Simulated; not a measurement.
Reaction (formal exchange of groups at the Si–F bond): `F[Si](F)(Cl)Cl` + `CC(=O)OC(C)C` → `CC(=O)O[Si](F)(Cl)Cl` + `CC(C)F`

Program: an electronic-structure code. Geometries: PBE0-D4/def2-TZVP. ΔE: electronic, gas phase. CBS: MP2 limit from def2 TZ/QZ plus the TZ coupled-cluster correction, frozen cores. This one scheme is used for every species. DFT in def2-TZVPP. One conformer a species, not always the lowest.

```tsv
level	ΔE (kJ/mol)	difference from CCSD(T)/CBS
LDA (SPW92)	60.8	0.4
revPBE-D4	53.4	-7.0
B97M-V	55.9	-4.5
r2SCANh-D4	56.3	-4.1
BHLYP-D4	51.6	-8.8
ωB97X-V	54.5	-5.9
B2PLYP	57.3	-3.1
PBE-QIDH	59.4	-1.0
PBE	55.2	-5.2
revPBE	53.1	-7.3
LC-ωPBE	55.8	-4.6
HF/def2-SVP	42.0	-18.4
MP2/def2-TZVPP	63.6	3.2
HF/def2-QZVPP	52.1	-8.3
MP2/def2-QZVPP	64.5	4.1
SCS-MP2/def2-QZVPP	61.4	1.0
CCSD(T)/CBS	60.4	0
```

Largest T1 diagnostic among the species: 0.013.

Leaving LDA and LC-ωPBE aside and taking each functional with its dispersion term where it has one, the values, not all of them listed here, spread over 8.5 kJ/mol, from BLYP-D4 to PBE-QIDH. LDA lies +5.6 kJ/mol from PBE without D4. In def2-TZVPP, CCSD(T) changes the Hartree–Fock value by +9.1 kJ/mol (the triples alone add +1.3 kJ/mol) and MP2 changes it by +13.0 kJ/mol. At CCSD(T), def2-SVP lies −5.5 kJ/mol from the extrapolated value and def2-TZVPP −0.6 kJ/mol.

CCSD(T)/CBS has its own doubt, a few kJ/mol and more with outer-core shells, so smaller differences from it don't rank the levels.

Wall times of runs on species here (5 to 17 atoms): revPBE-D4/def2-TZVPP single point (4 runs), 1.9 to 6.5 s each on 2 threads, plus one NVIDIA H100 GPU for 2 of the runs; PBE0-D4/def2-TZVP vibrational analysis (3 runs), 19 s to 2.8 min each on 2 threads, plus one NVIDIA H100 GPU for 2 of the runs. The processor was AMD EPYC 7R13 (where recorded). Some hosts and some GPUs were shared, and the program was a development build.
